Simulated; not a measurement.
## Lu(HCS2)3 in a box, plane waves

DFT PBE, scalar-relativistic, plane waves, PAW, molecule in a box. The geometry was relaxed with Gaussian bases (PBE0; Lu lcecp-1-SVP with ECP60, S def2-SVP, C def2-SVP, H def2-SVP).

```yaml
crystal:
  lattice:
    - [15.18, 0.0, 0.0]
    - [0.0, 16.13, 0.0]
    - [0.0, 0.0, 11.7]
  atoms:
    - { symbol: Lu, position: [0.43205468, 0.50003348, 0.50007094] }
    - { symbol: S, position: [0.5817444, 0.45801302, 0.6155265] }
    - { symbol: S, position: [0.58174506, 0.54205146, 0.38461538] }
    - { symbol: C, position: [0.63066535, 0.50003224, 0.50007094] }
    - { symbol: H, position: [0.70327602, 0.50003162, 0.50007094] }
    - { symbol: S, position: [0.39587813, 0.6430434, 0.6155265] }
    - { symbol: S, position: [0.31854282, 0.60102418, 0.38461538] }
    - { symbol: C, position: [0.33275033, 0.66190515, 0.50007094] }
    - { symbol: H, position: [0.29644532, 0.72108493, 0.50007094] }
    - { symbol: S, position: [0.3185415, 0.3990434, 0.6155265] }
    - { symbol: S, position: [0.39587615, 0.35702294, 0.38461624] }
    - { symbol: C, position: [0.33274835, 0.33816181, 0.50007094] }
    - { symbol: H, position: [0.29644269, 0.27898326, 0.50007179] }
basis:
  ecutwfc: 420
  ecutrho_ratio: 4
kpoints:
  mp_grid: { grid: [1, 1, 1] }
hamiltonian:
  xc: pbe
scf:
  occupations: { method: gaussian, width: 0.01 }
output:
  forces: true
  eigenvalues: true
  populations: true
  hubbard: { sites: [{ species: Lu, l: f }] }
```

Command:
```sh
dft run input.yaml --threads 4 --pin off --max-ram 8192MiB --backend cpu --events-out ev --progress --plain --runs-dir out
```
It took 10 s on 4 threads of Arm Neoverse N1 (shared host), peak memory 1.5 GiB.

Task: How does the SCF go?

Result: 
```
SCF iter   1: F=—  HF=-20947.475855 eV  |F-HF|=—  |Δ(HF+E_count)|=         —  Δρ=1.52e-3
preconditioner: auto → Resta (q_TF=auto, 1.490 Å⁻¹)  ε∞=1.3  [insulator: Δε(μ)=2.821 eV  Ē_g=9.759 eV  σ=0.010 eV  W_gap=1.00  n_s
SCF iter   2: F=—  HF=-20947.465648 eV  |F-HF|=—  |Δ(HF+E_count)|=   1.02e-2  Δρ=1.07e-3
SCF iter   3: F=—  HF=-20947.456580 eV  |F-HF|=—  |Δ(HF+E_count)|=   9.07e-3  Δρ=3.48e-4
SCF iter   4: F=—  HF=-20947.460871 eV  |F-HF|=—  |Δ(HF+E_count)|=   4.29e-3  Δρ=1.39e-4
SCF iter   5: F=—  HF=-20947.461573 eV  |F-HF|=—  |Δ(HF+E_count)|=   7.02e-4  Δρ=4.48e-5
SCF iter   6: F=—  HF=-20947.461970 eV  |F-HF|=—  |Δ(HF+E_count)|=   3.97e-4  Δρ=1.34e-5
SCF iter   7: F=—  HF=-20947.461973 eV  |F-HF|=—  |Δ(HF+E_count)|=   2.59e-6  Δρ=5.74e-6
SCF iter   8: F=-20947.461972 eV  HF=-20947.461972 eV  |F-HF|=3.38e-7  |Δ(HF+E_count)|=   6.32e-7  Δρ=2.38e-6
```

Task: Which levels lie next to the highest filled one (eV, counted from it)?

Result: Filled: -2.54, -1.41, -0.57, -0.57, -0.19, -0.12, -0.12, -0.05, 0.00, 0.00. Empty: 2.76, 2.76, 3.07, 4.46, 4.82, 4.82, 5.66, 5.72.

Task: How is the f shell of Lu1 filled?

Result: Natural occupations, full = 1; each spin alike: 1.00, 1.00, 1.00, 1.00, 1.00, 1.00, 1.00; in all 14.00 e.

Task: What forces are left at this geometry, relaxed with Gaussian bases (eV/Å)?

Result: 
```
Lu   0.01  0.00  0.00
S   -0.17 -0.06  0.10
S   -0.17  0.06 -0.10
C    0.25  0.00  0.00
H   -0.12  0.00  0.00
S    0.14 -0.12  0.09
S    0.03 -0.18 -0.10
C   -0.13  0.22  0.00
H    0.06 -0.10  0.00
S    0.03  0.18  0.10
S    0.14  0.12 -0.09
C   -0.13 -0.22  0.00
H    0.06  0.10  0.00
```

The highest of the empty levels listed lie near the vacuum level and may be states of the box.

The forces come from the other functional as well as from the basis.

An lcecp potential fixes the number of 4f electrons, so in runs with it no electron can move into or out of that shell.
